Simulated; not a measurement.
The same substitution along the group B, Al, Ga, In.

Computed with an electronic-structure code on PBE0-D4/def2-TZVP structures; ΔE is electronic, products minus reactants. CCSD(T)/CBS adds triple-zeta CCSD(T) − MP2 to the extrapolated MP2 energy (def2 sets, frozen cores). Functionals use def2-TZVPP. def2 core potentials past Kr. For Br, Ga, In, Se outer-core shells are correlated without core-valence functions, which leaves a few kJ/mol of doubt a bond. Scalar relativity is left out up to krypton. Each species was taken in one conformer, which may not be the lowest.

```tsv
reaction	ωB97M-V (kJ/mol)	CCSD(T)/CBS(def2) (kJ/mol)
`B[Se]C` + `O[Si](O)([SiH3])Br` → `CO[Si](O)([SiH3])Br` + `B[SeH]`	51	55
`C[Se][AlH2]` + `O[Si](O)([SiH3])Br` → `CO[Si](O)([SiH3])Br` + `[AlH2][SeH]`	39	42
`C[Se][GaH2]` + `O[Si](O)([SiH3])Br` → `CO[Si](O)([SiH3])Br` + `[GaH2][SeH]`	40	45
`C[Se][InH2]` + `O[Si](O)([SiH3])Br` → `CO[Si](O)([SiH3])Br` + `[SeH][InH2]`	36	42
```

Largest T1 diagnostic: 0.013, for `B[SeH]`.

Wall-clock times of runs on species here: PBE0-D4/def2-TZVP vibrational analysis (9 runs), 31 s to 7.5 min each. They ran on 2 to 4 threads of various AMD EPYC, Arm Neoverse and Intel Xeon processors (where recorded). Some shared hosts; development build.
